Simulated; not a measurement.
Results of a calculation; reference values are marked as such.
Charge is removed step by step from the 7s1/2 level of neutral meitnerium, starting from [Rn] 5f14 6d7 7s2. Level of theory: Dirac Kohn-Sham, PBEsol, spin-unpolarised, spherical densities, point nucleus; open shells fill j = l - 1/2 first (a radial shooting solver on a logarithmic mesh with Libxc functionals).

removed (e)  E - E(0) (eV)  eigenvalue (eV)  E minus straight line (eV)
0                    0.000           -8.131                       0.000
0.1                  0.849           -8.857                      -0.338
0.2                  1.772           -9.591                      -0.603
0.3                  2.768          -10.333                      -0.794
0.4                  3.839          -11.083                      -0.910
0.5                  4.985          -11.841                      -0.951
0.6                  6.207          -12.606                      -0.916
0.7                  7.506          -13.378                      -0.804
0.8                  8.883          -14.157                      -0.614
0.9                 10.338          -14.942                      -0.347
1                   11.872          -15.734                       0.000

Removing the whole electron costs 11.872 eV by Delta-SCF, against 8.131 eV from minus the eigenvalue at the starting occupation. Slater's transition state (half an electron removed) gives 11.841 eV. Integrating minus the eigenvalue over the occupation (Janak's theorem) gives 11.872 eV. The mean slope of the eigenvalue, de/dn, is 7.60 eV per electron.

Run times: 11 timed runs behind this needed 0.25 to 0.26 s of wall time each (median 0.26 s), on one thread (processor not recorded).
